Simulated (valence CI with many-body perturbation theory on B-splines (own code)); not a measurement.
Results of a calculation; reference values are marked as such.
# Fm XXXVI: input, log and results

The program does CI of the valence electrons with many-body perturbation theory for a frozen closed Dirac-Fock core.

Command, and the settings that its task file holds:

```sh
python run_cv.py task.json out
```

```
atom Fm  Z=100  mass_number=257  rms_radius_fm=5.8852
core [Kr] 4d10 4f14
valence 5s2 5p4
avg = 1
basis = S
breit = 1
cap = 10000
capref = 1200
cscale = 1
de = 0.0
dress = 0
eps = 2e-08
extrap = 1
h = 0.27
hh = 1
l2 = 3
lcore = 6
maxit = 60
n2 = 5
natural = 1
nlev = 20
nno = [3, 3, 3, 2, 1]
nroot = 26
nsp = [3, 3, 2, 1, 0]
pt2 = 1
qed = 1
rpa = 1
s1 = 1
s2 = 1
s3 = 1
screen = 1
tol = 2e-05
whole = 1
```

Task: What became of the run, and why?

Result: It gave no result: the electrons of core and valence do not add up to the charge. The program said: "core and valence hold 66 electrons, the ion has 65".
